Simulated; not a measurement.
All-electron atom: the lawrencium ion Lr63+ in [Kr] 4d4 (the NIST ground configuration).

Method: scalar-relativistic Kohn-Sham, LDA (Slater exchange, VWN5 correlation), spin-polarised, spherical densities, finite nucleus; open shells are filled with parallel spins first (spin-orbit coupling, left out, can overturn this in heavy ions); Fermi nuclear charge, rms radius 5.95 fm (estimated from 0.836 A^(1/3) + 0.57 fm); computed with a radial shooting solver on a logarithmic mesh with Libxc functionals.

Energy parts (eV):
total: -930112.16
kinetic: 1176440.11
electron-nucleus: -2257695.05
Hartree: 162218.84
exchange-correlation: -11076.05

Orbitals (lengths in bohr, moments of r in powers of bohr; <r^-3> diverges for s and p1/2; r(max) is where P^2 peaks):
1s up: occ. 1; eigenvalue (eV) -157394.9; <1/r> 152.8; r(max) 0.006499; <r> 0.01143
1s down: occ. 1; eigenvalue (eV) -157394.6; <1/r> 152.9; r(max) 0.006499; <r> 0.01143
2s up: occ. 1; eigenvalue (eV) -33812.74; <1/r> 36.14; r(max) 0.04017; <r> 0.04791
2s down: occ. 1; eigenvalue (eV) -33805.87; <1/r> 36.14; r(max) 0.04017; <r> 0.04790
2p up: occ. 3; eigenvalue (eV) -27574.80; <r^-3> 78150; <1/r> 28.00; r(max) 0.03566; <r> 0.04630
2p down: occ. 3; eigenvalue (eV) -27568.49; <r^-3> 78170; <1/r> 28.00; r(max) 0.03566; <r> 0.04630
3s up: occ. 1; eigenvalue (eV) -11484.88; <1/r> 13.29; r(max) 0.1142; <r> 0.1229
3s down: occ. 1; eigenvalue (eV) -11480.04; <1/r> 13.29; r(max) 0.1142; <r> 0.1229
3p up: occ. 3; eigenvalue (eV) -9778.725; <r^-3> 20450; <1/r> 11.06; r(max) 0.1197; <r> 0.1292
3p down: occ. 3; eigenvalue (eV) -9773.449; <r^-3> 20460; <1/r> 11.07; r(max) 0.1197; <r> 0.1292
3d up: occ. 5; eigenvalue (eV) -8588.141; <r^-3> 2026; <1/r> 10.10; r(max) 0.09814; <r> 0.1179
3d down: occ. 5; eigenvalue (eV) -8581.480; <r^-3> 2026; <1/r> 10.10; r(max) 0.09818; <r> 0.1179
4s up: occ. 1; eigenvalue (eV) -5366.544; <1/r> 6.330; r(max) 0.2435; <r> 0.2472
4s down: occ. 1; eigenvalue (eV) -5350.111; <1/r> 6.330; r(max) 0.2434; <r> 0.2472
4p up: occ. 3; eigenvalue (eV) -4746.212; <r^-3> 7086; <1/r> 5.501; r(max) 0.2611; <r> 0.2639
4p down: occ. 3; eigenvalue (eV) -4730.042; <r^-3> 7077; <1/r> 5.498; r(max) 0.2611; <r> 0.2640
4d up: occ. 4; eigenvalue (eV) -4273.638; <r^-3> 697.7; <1/r> 5.077; r(max) 0.2568; <r> 0.2623
4d down: occ. 0; eigenvalue (eV) -4257.353; <r^-3> 697.4; <1/r> 5.075; r(max) 0.2568; <r> 0.2624

The highest occupied level is 4d up at -4273.6 eV. Summed over all electrons, <r^2> = 1.261 bohr^2, which gives a Langevin (diamagnetic) susceptibility term of -0.999 x 10^-6 cm^3/mol. Spin moment in Bohr magnetons: 4. For comparison, the ionisation energy in NIST's Atomic Spectra Database is 4360 eV (theoretical). In exact Kohn-Sham theory the highest level is minus the ionisation energy, but local and semilocal functionals leave it too shallow, through self-interaction and a potential that decays too fast; potentials with the right tail come closer.

Time and hardware: the run behind this needed 0.25 s of wall time on one thread (processor not recorded).
